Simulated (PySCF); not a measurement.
Isomers of C5H12InN. Computed with PBE0-D3(BJ)/def2-SVP geometry optimisation, gas phase, def2 core potentials past Kr in PySCF. Energies are electronic, without zero-point or thermal terms, for one conformer each. No frequencies were run at this level. Point groups hold within 0.08 Å.

Question: Rank from lowest to highest electronic energy at this level (kcal/mol).
A. `C[N+]#[C-]->[In]([CH3])([CH3])[CH3]` (In(CNMe)Me3)
B. In(NCMe)Me3 (`CC#[N]->[In]([CH3])([CH3])[CH3]`)

Answer: B (0.0), A (21.5).

```json
{"SMILES": "CC#[N]->[In]([CH3])([CH3])[CH3]", "E (Eh)": "-442.12321", "E rel (kcal/mol)": "0.0", "dipole (D)": "6.71", "point group": "near C3", "A, B, C (MHz)": "2124, 760.9, 760.4"}
{"SMILES": "C[N+]#[C-]->[In]([CH3])([CH3])[CH3]", "E (Eh)": "-442.08895", "E rel (kcal/mol)": "21.5", "dipole (D)": "6.90", "point group": "near C3v", "A, B, C (MHz)": "2125, 751.1, 749.7"}
```

Question: How do the relative energies change in single points at KT2/pcSseg-1 (def2-TZVP on In) (no added dispersion term) on the same geometries?

Answer: 
```json
{"SMILES": "CC#[N]->[In]([CH3])([CH3])[CH3]", "PBE0-D3(BJ)/def2-SVP (kcal/mol)": "0.0", "KT2/pcSseg-1 (def2-TZVP on In) (kcal/mol)": "0.0", "shift": "0.0"}
{"SMILES": "C[N+]#[C-]->[In]([CH3])([CH3])[CH3]", "PBE0-D3(BJ)/def2-SVP (kcal/mol)": "21.5", "KT2/pcSseg-1 (def2-TZVP on In) (kcal/mol)": "19.7", "shift": "-1.8"}
```

Each column counts from its own lowest isomer. The order is unchanged; the largest shift is 1.8 kcal/mol.

Wall-clock times with 19 atoms in the input: KT2/pcSseg-1 In:def2-TZVP NMR shielding (2 runs), 53 s to 3.5 min each; PBE0-D3(BJ)/def2-SVP geometry optimisation (2 runs), 5.2 to 6.9 min each. They ran on one thread of Arm Neoverse V1 or Intel Xeon at 2.5 GHz. This isn't a like-for-like benchmark. The hosts were shared, so the times are rough.
